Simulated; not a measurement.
Exchange energies: the exact (Fock) value of the Kohn-Sham orbitals and density-functional approximations, in hartree. Species: Tc2+ [Kr] 4d5; Am+ [Rn] 5f7 7s1. Calculated with a radial shooting solver on a logarithmic mesh with Libxc functionals: non-relativistic Kohn-Sham, r2SCAN, spin-polarised, spherical densities, point nucleus; meta-GGA in the generalised Kohn-Sham scheme. Every spin shell is full or empty, so the densities are truly spherical. Functionals are evaluated on that one density, not self-consistently.

| functional | Tc2+ | Am+ |
|---|---|---|
| exact | -124.104 | -454.752 |
| LDA | -117.63 | -438.72 |
| B88 | -124.10 | -454.99 |
| RPBE | -123.80 | -453.68 |
| PW91 | -124.05 | -454.91 |
| AM05 | -118.12 | -439.48 |
| B86b | -124.08 | -454.67 |
| G96 | -124.47 | -456.88 |
| TPSS | -123.80 | -452.61 |
| revTPSS | -122.98 | -450.69 |
| SCAN | -124.34 | -454.81 |
| r2SCAN | -124.00 | -453.76 |

Run times: of two timed runs behind this, the shorter needed 0.13 s of wall time and the longer 0.22 s, on one thread (processor not recorded).
